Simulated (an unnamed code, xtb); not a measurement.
## Isomers of C3H11PSSi in order of energy

4 gas-phase structures of C3H11PSSi, from a drawn sample of its isomers (lower ones may exist). Each was relaxed with GFN2-xTB; where two conformers were screened, the lower at r2SCAN-D4/def2-SVP is listed:

A. `CC[Si@H](P)SC`, a singlet
B. `CSCC[SiH2]P`, a singlet
C. `CCSC[SiH2]P`, a singlet
D. `CSCP(C)[SiH3]`, a singlet

Question: Make a reasoned guess at their ranking by r2SCAN-D4/def2-SVP single-point energy.

Answer: Calculated order at r2SCAN-D4/def2-SVP: A (0.000), C (1.023), B (1.056), D (1.177) eV. Less than 1 kcal/mol parts C and B, so the order within that pair means little.

Energies above the lowest of each column, in eV; the last columns are at PBE0-D3(BJ)/def2-SVP geometries and were run for some of them only (a dash: not run or not comparable):

```json
{"structure": "A", "GFN2-xTB": "0.000", "HF/STO-3G": "0.000", "r2SCAN-D4/def2-SVP": "0.000", "PBE0-D3(BJ)/def2-SVP": "0.000", "CCSD(T)/def2-SVP + ΔMP2/def2-TZVPP": "0.000"}
{"structure": "C", "GFN2-xTB": "0.727", "HF/STO-3G": "0.740", "r2SCAN-D4/def2-SVP": "1.023", "PBE0-D3(BJ)/def2-SVP": "1.053", "CCSD(T)/def2-SVP + ΔMP2/def2-TZVPP": "1.016"}
{"structure": "B", "GFN2-xTB": "0.653", "HF/STO-3G": "0.862", "r2SCAN-D4/def2-SVP": "1.056", "PBE0-D3(BJ)/def2-SVP": "1.067", "CCSD(T)/def2-SVP + ΔMP2/def2-TZVPP": "1.063"}
{"structure": "D", "GFN2-xTB": "0.569", "HF/STO-3G": "0.707", "r2SCAN-D4/def2-SVP": "1.177", "PBE0-D3(BJ)/def2-SVP": "–", "CCSD(T)/def2-SVP + ΔMP2/def2-TZVPP": "–"}
```

Every level run on A puts it lowest or level with the lowest. Flexible structures stand in one conformer each, not always the lowest. Frequencies (GFN2-xTB) were run for A, B, C alone. ΔMP2 is the change of the MP2 energy from the smaller to the larger basis.

Over these structures GFN2-xTB departs from r2SCAN-D4/def2-SVP by 0.179 eV on average once a common shift is removed. The r2SCAN-D4/def2-SVP energy: about 2.3 s on a shared host (unnamed code).

Hardware for the timed runs behind this: 4 threads of Arm Neoverse V1. The machines were shared, and the unnamed code was a development build.
